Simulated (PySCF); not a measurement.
**Where the electron goes**

C5H11FSe.
SMILES with atom numbers: `[CH3:1][CH2:2][Se:3][CH2:4][C@@H:5]([CH3:6])[F:7]` (hydrogens: H8, H9, H10 on C1; H11, H12 on C2; H13, H14 on C4; H15 on C5; H16, H17, H18 on C6)

Theory: TDDFT wB97X-D/def2-SVPD, vertical, gas phase, core orbitals frozen in the response in PySCF 2.14.0, density-fitted response routines. Isolated species at its PBE0-D3(BJ)/def2-SVP geometry (one conformer only). The wB97X-D/def2-SVPD calculation is non-relativistic and has no spin–orbit coupling, an omission that weighs most on selenium. Torsions of this conformer, `[CH3:1][CH2:2][Se:3][CH2:4][C@@H:5]([CH3:6])[F:7]`: C1–C2–Se3–C4 -176°, C2–Se3–C4–C5 81°, Se3–C4–C5–C6 69°.

Kohn–Sham orbitals with the atoms that hold most of them (Löwdin shares over 4%, at most four atoms; ? is withheld):

```json
{"orbital": "LUMO+2", "ε (eV)": "2.24", "atoms": "Se3 40%, C2 8%, H11 7%, C1 6%"}
{"orbital": "LUMO+1", "ε (eV)": "1.94", "atoms": "Se3 79%, C4 4%"}
{"orbital": "LUMO", "ε (eV)": "?", "atoms": "?"}
{"orbital": "HOMO", "ε (eV)": "-8.12", "atoms": "?"}
{"orbital": "HOMO-1", "ε (eV)": "-10.45", "atoms": "Se3 51%, C2 18%, C4 11%"}
{"orbital": "HOMO-2", "ε (eV)": "-11.25", "atoms": "C4 19%, Se3 17%, F7 17%, C5 9%"}
{"orbital": "HOMO-3", "ε (eV)": "-11.44", "atoms": "F7 27%, C5 19%, H15 12%, C6 10%"}
```

Give the leading atoms of the LUMO.

Se3 (bonded to 2 C) 61%; C2 (bonded to C, Se and 2 H) 9%; C4 (bonded to C, Se and 2 H) 6%; C1 (bonded to C and 3 H) 5%. By element: selenium 61%, carbon 20% or more.

Which atoms hold the HOMO, and with what shares?

Se3 (bonded to 2 C) 71%; C2 (bonded to C, Se and 2 H) 10%; C4 (bonded to C, Se and 2 H) 8%. By element: selenium 71%, carbon 18% or more.

What is the LUMO energy, and the HOMO–LUMO gap?

ε(LUMO) = 1.58 eV; the gap is 9.70 eV (0.3564 hartree).

How does S1 compare with the orbital gap of 9.70 eV?

S1 is at 4.83 eV (f = 0.0002), 4.87 eV below the gap, made of HOMO→LUMO (82%), HOMO→LUMO+4 (13%). Without the coupling terms of the response equations the lowest excitation would equal the gap.

One configuration dominates each of S1 and S2. Which, and how do the shares of the two leading atoms of either orbital change from the occupied to the empty one?

- S1 (4.83 eV, f 0.0002), HOMO→LUMO (82%): Se3 71% → 61%, C2 10% → 9%
- S2 (5.94 eV, f 0.023), HOMO→LUMO+1 (73%): Se3 71% → 79%, C2 10% → at most 4%, C4 8% → 4%

Löwdin shares depend on the basis, the more so with diffuse functions.

Timing: the TDDFT wB97X-D/def2-SVPD run behind this (18 atoms in its input) took 3.5 min of wall time on one thread (processor not recorded).
